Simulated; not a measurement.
`[CH3][AlH][C]1(O)BC1`, charge 0, multiplicity 1.

Problem. Give a relaxed structure at PBE0-D4/def2-TZVP. (An estimate is asked.)

Solution. The calculation gave: 
Z-matrix (Å, degrees):
```
C
B 1 1.550
Al 1 2.334 2 94.0
C 1 1.626 2 54.8 3 42.1
H 1 1.091 2 116.9 3 154.7
H 1 1.105 2 124.8 3 -61.7
H 2 1.184 1 141.9 3 157.5
C 3 1.948 1 106.5 2 -87.6
H 3 1.596 1 117.5 2 127.8
O 4 1.387 1 124.2 2 117.3
H 8 1.093 3 112.7 1 30.1
H 8 1.095 3 109.8 1 149.9
H 8 1.094 3 111.8 1 -91.9
H 10 0.964 4 108.9 1 93.4
```
This is one stationary point; other conformers may exist.

Wall-clock time of a run on this molecule (14 atoms): PBE0-D4/def2-TZVP relaxation, 4.6 min. It ran on 4 threads of Intel Xeon Platinum 8488C. The host was shared, and the program was a development build.
